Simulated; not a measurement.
A set of 12 reactions (redistribution), with CCSD(T)/CBS values in kJ/mol:

```csv
reaction,ΔE
`[SiH3][SiH]1BO1` + `O[CH2][GeH2][SiH3]` → `OC[SiH]1BO1` + `[SiH3][GeH2][SiH3]`,-32.0
`BOBF` + `[AlH2][CH2][CH2][GeH3]` → `FB[CH2][GeH3]` + `BO[CH2][AlH2]`,148.4
`[CH3][Al]([NH2])[SiH2]F` + `NBOCN` → `NBOC[SiH2]F` + `[CH3][Al]([NH2])[NH2]`,-134.6
`[AlH2][BH][GeH3]` + `O[SiH]([SiH3])CCl` → `[AlH2][BH]CCl` + `O[SiH]([SiH3])[GeH3]`,-18.8
`B/C=C/B` + `C=CCN[SiH3]` → `BNCC=C` + `B/C=C/[SiH3]`,-96.7
`O[Si]([SiH3])(S)Cl` + `[F][Ga]([SH])[Cl]` → `[F][Ga]([SiH3])[Cl]` + `O[Si](S)(S)Cl`,-10.6
`OC[SiH2]O` + `C[Si@H](O)N[Si@@H](O)F` → `C[SiH](O)N[SiH2]O` + `OC[SiH](O)F`,5.0
`NBC1BC1` + `C=C[CH2][SnH3]` → `N[BH][SnH3]` + `C=CCC1BC1`,60.4
`N[Si@@H](F)O[Si@@H](N)F` + `C[SiH2]C(O)F` → `N[Si@H](F)O[Si@@H](N)O` + `C[SiH2]C(F)F`,51.3
`NB(F)Cl` + `[SH][SnH2][Cl]` → `NB(F)S` + `[Cl][SnH2][Cl]`,1.2
`[SiH3][S][GeH3]` + `BC(C)C=N` → `B[CH]([GeH3])C=N` + `CS[SiH3]`,43.7
`CO[SiH2]BO` + `CBCS` → `CBBO` + `CO[SiH2]CS`,34.3
```

Computed with an electronic-structure code on PBE0-D4/def2-TZVP structures; ΔE is electronic, products minus reactants. CBS: MP2 limit from def2 TZ/QZ plus the TZ coupled-cluster correction, frozen cores. This one scheme is used for every species. Double bonds are as drawn, so ΔE can hold a change between cis and trans. DFT in def2-TZVPP. B3LYP here is the variant with VWN-RPA as its local correlation; programs differ in this. def2 core potentials past Kr. For Ga, Ge, Sn outer-core shells are correlated without core-valence functions, which leaves a few kJ/mol of doubt a bond. Scalar relativity is left out up to krypton. One conformer a species, not always the lowest. Close contacts that the SMILES don't draw, and that count in the energies: Cl···B 2.18 Å in `[AlH2][BH]CCl`; S···B 2.15 Å in `CBCS`.

Problem. Give the mean, mean absolute and largest difference (level minus CCSD(T)/CBS, kJ/mol) for: PBE-D4, r2SCAN-D4, PBE0-D4, ωB97X-V, PBE, r2SCAN, PBE0, B3LYP, HF/def2-TZVPP, CCSD/def2-TZVPP, HF/def2-QZVPP, MP2/def2-QZVPP, SCS-MP2/def2-QZVPP, MP2/CBS(def2). (An estimate is asked.)

Solution. The calculation gave: 
```
             level  mean  mean absolute  largest
            PBE-D4  -1.5            8.2     25.6
         r2SCAN-D4  -1.1            3.9     -7.7
           PBE0-D4  -0.1            4.8     20.2
           ωB97X-V  -0.3            3.4      9.9
               PBE  -1.2            8.2     27.5
            r2SCAN  -1.0            4.0     -8.2
              PBE0   0.1            4.8     21.6
             B3LYP  -0.7            3.5    -10.7
     HF/def2-TZVPP   4.0           10.7    -35.0
   CCSD/def2-TZVPP   1.0            2.4      5.1
     HF/def2-QZVPP   3.9           10.9    -36.2
    MP2/def2-QZVPP   0.1            3.5    -10.5
SCS-MP2/def2-QZVPP   0.5            2.3     -6.6
     MP2/CBS(def2)  -0.1            3.9    -11.8
```

The largest T1 diagnostic in the set is 0.017, for `[SiH3][SiH]1BO1` (customary mark 0.02).

CCSD(T)/CBS is a level of theory with its own doubt, and the functionals carry their triple-zeta basis error, so these figures describe this set and don't rank the functionals.

Wall times of runs on species here (5 to 15 atoms): PBE-D4/def2-TZVPP single point (48 runs), 1.1 to 13 s each on 2 to 4 threads, plus one NVIDIA H100 GPU for 5 of the runs; r2SCAN-D4/def2-TZVPP single point (48 runs), 2.2 to 20 s each on 2 to 4 threads, plus one NVIDIA H100 GPU for 5 of the runs; wB97X-V/def2-TZVPP single point (48 runs), 2.6 to 36 s each on 2 to 4 threads, plus one NVIDIA H100 GPU for 5 of the runs; MP2/def2-QZVPP single point (46 runs), 4.2 to 51 s each on 2 to 4 threads, plus one NVIDIA H100 GPU for 6 of the runs; PBE0-D4/def2-TZVP relaxation (48 runs), 6.5 s to 3.3 min each on 2 to 4 threads, plus one NVIDIA H100 GPU for 6 of the runs; PBE0-D4/def2-TZVP vibrational analysis (29 runs), 22 s to 13 min each on 2 to 4 threads. They ran on various AMD EPYC, Arm Neoverse and Intel Xeon processors (where recorded). Some hosts and some GPUs were shared, so the times are rough. The program was a development build.
